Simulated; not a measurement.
System: MgCl2 (charge 0, triplet). 
Geometry from a B3LYP-D3(BJ)/def2-TZVP optimisation:
```
Mg
Cl 1 2.4046
Cl 1 2.4046 2 68.25
```
Charge 0, spin multiplicity 3.

Basis-set convergence of Hartree-Fock and CCSD correlation energies (hartree) with the program. Frozen core in correlated methods unless marked; unrestricted references for open shells; no spin-orbit coupling. Non-relativistic.

| basis | functions | E(HF) | E(corr, CCSD) |
|---|---|---|---|
| def2-SVP | 54 | -1118.28348 | -0.30236 |
| def2-TZVPP | 116 | -1118.66433 | -0.42652 |
| def2-QZVPP | 203 | -1118.69926 | -0.46605 |

Q: Extrapolate the correlation energy of the two largest sets (X = 3 and 4) as X^-3.

A: E(corr) = (64·(-0.46605) - 27·(-0.42652))/37 = -0.4949 Eh, an estimate of the basis-set limit. The largest set recovers 94.2 % of it.
